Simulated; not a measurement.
`OCB(F)[SiH2]Cl`. The species carries charge 0 and has multiplicity 1.

```xyz
11

O     1.5508   -0.5113   -0.9389
C     0.1953   -0.7621   -1.2572
B    -0.8472   -0.3697   -0.1571
F    -2.1163   -0.7053   -0.3475
Si   -0.3217    0.6695    1.5230
Cl    0.8216    2.2726    0.8447
H     1.6547    0.4248   -0.7413
H    -0.0990   -0.3050   -2.2186
H     0.1071   -1.8432   -1.4310
H     0.5223   -0.1175    2.4564
H    -1.4677    1.2473    2.2675
```

(1) What are the harmonic wavenumbers in cm⁻¹ at PBE0-D4/def2-TZVP (finite differences of forces, unscaled)? (An estimate is asked.)

(2) Is this a minimum?

(3) Give the ideal-gas thermochemistry at 298.15 K and 1 bar (rigid rotor, harmonic oscillator; point group C1, symmetry number 1).

(4) And at 400, 500, 600, 800 and 1000 K?

(5) Rotational constants (cm⁻¹)?

## Answers

(1) The calculation gave: 42, 93, 114, 141, 268, 346, 375, 421, 497, 528, 537, 670, 763, 821, 934, 1037, 1128, 1170, 1262, 1363, 1396, 1430, 2230, 2241, 2961, 3043, 3825.

(2) Yes, all 27 modes are real.

(3) Zero-point energy 177.3 kJ/mol; H(298) − E = 201.6 kJ/mol; entropy 383.3 J/(mol·K), of which translation 169.2, rotation 119.9, vibration 94.1; G(298) − E = 87.3 kJ/mol. Modes under 100 cm⁻¹ are hindered rotations or soft bends, so the harmonic entropy is rough.

(4) 
| T (K) | H − E (kJ/mol) | S (J/mol/K) | G − E (kJ/mol) |
| --- | --- | --- | --- |
| 400 | 215.4 | 422.8 | 46.2 |
| 500 | 230.8 | 457.2 | 2.2 |
| 600 | 247.8 | 488.1 | -45.1 |
| 800 | 285.1 | 541.7 | -148.2 |
| 1000 | 325.8 | 587.0 | -261.2 |

(5) 0.08995, 0.0507, 0.03666.

Wall-clock times of runs on this molecule (11 atoms): PBE0-D4/def2-TZVP relaxation, 80 s; PBE0-D4/def2-TZVP vibrational analysis, 3.3 min. They ran on 4 threads of Arm Neoverse V1 (where recorded). Some hosts were shared with other jobs. The program was a development build.
